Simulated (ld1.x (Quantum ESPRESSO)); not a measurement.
# Building the PAW potential for silicon (PBEsol, non-relativistic).

The input file (ld1.x (Quantum ESPRESSO) 7.5):

```
&input
   title='Si', zed=14., rel=0, dft='PBESOL', iswitch=3,
   config='[Ne] 3s2 3p1.5 3d-2',
   nld=3, rlderiv=2.45, eminld=-3.0, emaxld=5.0, deld=0.02
 /
 &inputp
   pseudotype=3, lpaw=.true., tm=.true., lloc=-2, rcloc=2.05,
   nlcc=.true., new_core_ps=.true.,
   which_augfun='PSQ', rmatch_augfun_nc=.true.,
   file_pseudopw='Si.UPF', file_wfcaegen='ae.wfc', file_wfcncgen='nc.wfc', file_beta='beta', file_chi='chi', file_wfcusgen='us.wfc'
 /
6
3S  1  0   2.00   0.00  1.80  2.05  0.0
3S  1  0   0.00  -0.50  1.80  2.05  0.0
3P  2  1   1.50   0.00  1.70  2.25  0.0
3P  2  1   0.00   0.40  1.70  2.25  0.0
3D  3  2  -2.00   0.25  1.40  1.95  0.0
3D  3  2  -2.00   0.80  1.40  1.95  0.0
 &test
   configts(1)='3s2 3p1.5'
 /
```

Command:

```bash
ld1.x < Si.in > Si.out
```

The program printed (shortened: banner, matrices, multipoles, cross overlaps and the repeated all-electron block are left out):

```
Program LD1 v.7.5
     --------------------------- All-electron run ----------------------------

     Si

     atomic number is 14.00
     dft =PBESOL   lsd =0 sic =0 latt =0  beta=0.20 tr2=1.0E-14
     Exchange-correlation= PBESOL
                           (   1   4  10   8   0   0   0)
     mesh =1141 r(mesh) = 100.57892 a.u. xmin = -7.00 dx = 0.01250
     1 Ry =  13.60569312 eV

     n l     nl                  e(Ry)          e(Ha)          e(eV)
     1 0     1S 1( 2.00)      -130.9818       -65.4909     -1782.0983
     2 0     2S 1( 2.00)       -10.5031        -5.2515      -142.9015
     2 1     2P 1( 6.00)        -7.3418        -3.6709       -99.8901
     3 0     3S 1( 2.00)        -1.0756        -0.5378       -14.6347
     3 1     3P 1( 1.50)        -0.5630        -0.2815        -7.6596

     final scf error:  7.2E-15 reached in  23 iterations

     Etot =    -577.121365 Ry,    -288.560682 Ha,   -7852.136186 eV

     Ekin =     576.151662 Ry,     288.075831 Ha,    7838.942707 eV
     Encl =   -1372.641800 Ry,    -686.320900 Ha,  -18675.743105 eV
     Eh   =     259.234523 Ry,     129.617262 Ha,    3527.065371 eV
     Exc  =     -39.865750 Ry,     -19.932875 Ha,    -542.401158 eV

     normalization and overlap integrals

     s(1S/1S) =  1.000000  <r> =   0.1118  <r2> =    0.0168  r(max) =   0.0732
     s(2S/2S) =  1.000000  <r> =   0.5706  <r2> =    0.3892  r(max) =   0.4543
     s(2P/2P) =  1.000000  <r> =   0.5384  <r2> =    0.3658  r(max) =   0.3861
     s(3S/3S) =  1.000000  <r> =   2.1181  <r2> =    5.1979  r(max) =   1.7744
     s(3P/3P) =  1.000000  <r> =   2.6000  <r2> =    7.9983  r(max) =   2.0874

     ------------------------ End of All-electron run ------------------------

     --------------------- Generating PAW atomic setup --------------------

      Generating local potential from pseudized AE potential:
      Matching radius rcloc =   2.0500
      Enforcing V''(0)=0 (lloc=-2)

      Local pseudo, rcloc= 2.036 Estimated cut-off energy=     7.22 Ry

      Computing core charge for nlcc:

       r > 1.13 : true rho core
      Core charge pseudized with two Bessel functions
      Integrated core pseudo-charge :   4.13
      Wfc-us  3S rcutus= 2.036  Estimated cut-off energy=    11.18 Ry
      Wfc-us  3S rcutus= 2.036  Estimated cut-off energy=    12.40 Ry
      Wfc-us  3P rcutus= 2.250  Estimated cut-off energy=    14.95 Ry
      Wfc-us  3P rcutus= 2.250  Estimated cut-off energy=    17.51 Ry
      Wfc-us  3D rcutus= 1.937  Estimated cut-off energy=    28.76 Ry
      Wfc-us  3D rcutus= 1.937  Estimated cut-off energy=    29.69 Ry

     Required augmentation: PSQ   radius:    2.250000

     Q pseudized with Bessel functions
     Expected ecutrho=     263.1963 due to l1=  2   l2=  2

     Estimated PAW energy =  -44.895765 Ryd

     ------------------- End of pseudopotential generation -------------------

     Computing logarithmic derivative in   2.44052
     Computing logarithmic derivative in   2.44052
     Computing the partial wave expansion
     R is outside the sphere for l=    0 j= 0.00
     R is outside the sphere for l=    0 j= 0.00
     R is outside the sphere for l=    1 j= 0.00
     R is outside the sphere for l=    1 j= 0.00
     R is outside the sphere for l=    2 j= 0.00
     R is outside the sphere for l=    2 j= 0.00

     ---------------------- Testing the pseudopotential ----------------------

     Si

     atomic number is 14.00   valence charge is  4.00
     dft = SLA  PW   PSX  PSC   lsd =0 sic =0 latt =0  beta=0.20 tr2=1.0E-14
     mesh =1141 r(mesh) = 100.57892 xmin = -7.00 dx = 0.01250

     n l     nl             e AE (Ry)        e PS (Ry)    De AE-PS (Ry)
     1 0     3S   1( 2.00)       -1.07563       -1.07563        0.00000
     2 1     3P   1( 1.50)       -0.56297       -0.56297        0.00000

     eps = 1.0E-16  iter =  1

     Etot =    -577.121365 Ry,    -288.560682 Ha,   -7852.136186 eV
     Etotps =   -44.895765 Ry,     -22.447882 Ha,    -610.837999 eV

     Ekin =      10.060103 Ry,       5.030052 Ha,     136.874678 eV
     Encl =     -19.869490 Ry,      -9.934745 Ha,    -270.338183 eV
     Ehrt =       4.779372 Ry,       2.389686 Ha,      65.026663 eV
     Ecxc =     -39.865750 Ry,     -19.932875 Ha,    -542.401158 eV
     (Ecc =      -6.788288 Ry,      -3.394144 Ha,     -92.359364 eV)

     ---------------------- End of pseudopotential test ----------------------
```

Generation and configuration tests took about 3.3 s on one core of a shared server CPU.
